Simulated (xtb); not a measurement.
Intended: CH2, charge +1, doublet, at a GFN2-xTB geometry (a state made from the parent by changing its charge; the spin is typed, not shown lowest), atoms displaced at random by about 0.06 Å a coordinate, GFN2-xTB in xtb.

Here is a job for xtb.
```
$ xtb mol.xyz --gfn 2 --chrg 1 --uhf 1 --hess --json

# file mol.xyz
3

C     -0.06374302    -0.08960002    -0.02406521
H     -0.00852906    -0.12754285    -1.09666009
H     -0.11142239    -0.09098228     1.20748349
```

The log (banner, timings and long lists left out):

```
   ID    Z sym.   atoms
    1    6 C      1
    2    1 H      2, 3

           -------------------------------------------------
          |                Calculation Setup                |
           -------------------------------------------------

           -------------------------------------------------
          |                 G F N 2 - x T B                 |
           -------------------------------------------------

          ...................................................
          :                      SETUP                      :
          :.................................................:
          :  # basis functions                   6          :
          :  # atomic orbitals                   6          :
          :  # shells                            4          :
          :  # electrons                         5          :
          :  max. iterations                   250          :
          :  Hamiltonian                  GFN2-xTB          :
          :  restarted?                      false          :
          :  GBSA solvation                  false          :
          :  PC potential                    false          :
          :  electronic temp.          300.0000000     K    :
          :  accuracy                    1.0000000          :
          :  -> integral cutoff          0.2500000E+02      :
          :  -> integral neglect         0.1000000E-07      :
          :  -> SCF convergence          0.1000000E-05 Eh   :
          :  -> wf. convergence          0.1000000E-03 e    :
          :  Broyden damping             0.4000000          :
          :  net charge                          1          :
          :  unpaired electrons                  1          :
          ...................................................

 iter      E             dE          RMSdq      gap      omega  full diag
   1     -2.3820033 -0.238200E+01  0.124E+01    0.00       0.0  T
   2     -2.3886863 -0.668301E-02  0.752E+00    0.00       1.0  T
   3     -2.3897857 -0.109945E-02  0.888E-01    0.00       1.0  T
   4     -2.3904615 -0.675768E-03  0.325E-01    0.00       1.0  T
   5     -2.3906038 -0.142258E-03  0.219E-01    0.00       1.0  T
   6     -2.3906301 -0.263259E-04  0.651E-02    0.00       1.0  T
   7     -2.3906345 -0.445149E-05  0.200E-02    0.00       2.9  T
   8     -2.3906351 -0.540669E-06  0.125E-03    0.00      46.3  T
   9     -2.3906351 -0.169427E-08  0.182E-04    0.00     317.7  T
[...]
         :: total energy              -2.366387021196 Eh    ::
[...]
          :  imag. cutoff                  -20.0000000 cm⁻¹ :
          :.................................................:

    mode    ω/cm⁻¹     T·S(HO)/kcal·mol⁻¹    T·S(FR)/kcal·mol⁻¹   T·S(vib)
   ------------------------------------------------------------------------
   ------------------------------------------------------------------------

   temp. (K)  partition function   enthalpy   heat capacity  entropy
                                   cal/mol     cal/K/mol   cal/K/mol   J/K/mol
 298.15  VIB   1.03                   69.029      0.835      0.297
         ROT   5.98                  888.752      2.981      6.534
         INT   6.18                  957.782      3.816      6.831
         TR   0.508E+26             1481.254      4.968     33.848
         TOT                        2439.0357     8.7841    40.6789   170.2003

       T/K    H(0)-H(T)+PV         H(T)/Eh          T*S/Eh         G(T)/Eh
   ------------------------------------------------------------------------
    298.15    0.388685E-02    0.165955E-01    0.193278E-01   -0.273234E-02
   ------------------------------------------------------------------------

         :::::::::::::::::::::::::::::::::::::::::::::::::::::
         ::                  THERMODYNAMIC                  ::
         :::::::::::::::::::::::::::::::::::::::::::::::::::::
         :: total free energy          -2.369119362257 Eh   ::
         ::.................................................::
         :: total energy               -2.366387021203 Eh   ::
         :: zero point energy           0.012708646305 Eh   ::
         :: G(RRHO) w/o ZPVE           -0.015440987359 Eh   ::
         :: G(RRHO) contrib.           -0.002732341054 Eh   ::
         :::::::::::::::::::::::::::::::::::::::::::::::::::::

           -------------------------------------------------
          | TOTAL ENERGY               -2.366387021203 Eh   |
          | TOTAL ENTHALPY             -2.349791524163 Eh   |
          | TOTAL FREE ENERGY          -2.369119362257 Eh   |
          | GRADIENT NORM               0.074441591537 Eh/α |
          | HOMO-LUMO GAP               0.000304659867 eV   |
           -------------------------------------------------
########################################################################
[WARNING] Runtime exception occurred
-1- hessian_numhess: Hessian on incompletely optimized geometry!
########################################################################

normal termination of xtb
```

Q: Diagnose this run.

A: --hess was run on a geometry that wasn't optimised. The run ends without an error, but with the wrong result: -2.36639 Eh against -2.37225 Eh for the correct input (3.68 kcal/mol). Signs: gradient norm 0.074 Eh/bohr in place of 0.000 Eh/bohr. Mend: use --ohess.
```diff
-$ xtb mol.xyz --gfn 2 --chrg 1 --uhf 1 --hess --json
+$ xtb mol.xyz --gfn 2 --chrg 1 --uhf 1 --ohess --json
```
